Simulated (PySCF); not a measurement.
Al2(mu-H)2(H)4 (Al2H6), SMILES [AlH3].[AlH3] (of the two monomers; the molecule is their bridged dimer), neutral, multiplicity 1.

Geometry: B3LYP-D3(BJ)/def2-TZVP. The isomer is the one that the SMILES or the coordinates give; other isomers of the formula were not compared.

Calculation: r2SCAN/def2-TZVPD in PySCF.

Symmetry labels are those of the subgroup D2h that the program uses (full group D2h).

Computed valence orbital energies around the gap with their symmetry:
```json
[
 {"orbital": "HOMO−7", "symmetry": "B2u", "energy (eV)": "-70.82"},
 {"orbital": "HOMO−6", "symmetry": "B3g", "energy (eV)": "-70.82"},
 {"orbital": "HOMO−5", "symmetry": "Ag", "energy (eV)": "-13.23"},
 {"orbital": "HOMO−4", "symmetry": "B1u", "energy (eV)": "-9.89"},
 {"orbital": "HOMO−3", "symmetry": "B3u", "energy (eV)": "-9.01"},
 {"orbital": "HOMO−2", "symmetry": "Ag", "energy (eV)": "-8.37"},
 {"orbital": "HOMO−1", "symmetry": "B2u", "energy (eV)": "-8.05"},
 {"orbital": "HOMO", "symmetry": "B3g", "energy (eV)": "-7.67"},
 {"orbital": "LUMO", "symmetry": "B2g", "energy (eV)": "-1.53"},
 {"orbital": "LUMO+1", "symmetry": "B2u", "energy (eV)": "-0.15"},
 {"orbital": "LUMO+2", "symmetry": "Ag", "energy (eV)": "-0.14"},
 {"orbital": "LUMO+3", "symmetry": "B1u", "energy (eV)": "-0.14"}
]
```
